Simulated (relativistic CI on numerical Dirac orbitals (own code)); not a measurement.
Calculated at this level of theory: Dirac-Coulomb-Breit CI, KLI orbitals optimised for each configuration, model QED, unscaled Slater integrals (own radial code, finite nucleus).

The strongest absorption lines from the ground level of an ion, among the configurations computed and to levels below about 31000 eV (vacuum wavelength in nm, gf): 0.04031 (0.066), 0.04130 (0.062), 0.04303 (1.5e-06), 0.05094 (0.2), 0.05441 (0.00025), 0.05497 (0.27), 0.19403 (0.46), 3.6486 (0.0068).

Task: Which ion is it?
A. Es XCIV
B. Es XCVI
C. Bh CIV
D. Mc CXII

Result: B. Es XCVI has 4 electrons and the ground level 2s2 1S_0; the strongest line goes to 2s 2p 1P°_1. The pattern of lines fixes the number of electrons, and along that sequence the line energies rise steadily with the charge (about as its square where n changes within one kind of shell, about linearly where n is kept but much faster in heavy ions where fine structure, which grows about as Z⁴, sets the gap, and irregularly where shells cross), which fixes Z. Configurations outside the model, such as inner-shell arrays, can give stronger lines. At this charge energies of transitions that change n are usually good to better than 1 %, and those within a shell (Δn = 0) to a few per cent.

LS names give the leading component of a level, which can be under half, so a name can repeat, a term be missing and a line seem to break the LS rules.

Time and hardware: the run behind this took 0.94 s of wall time on one thread (processor not recorded).
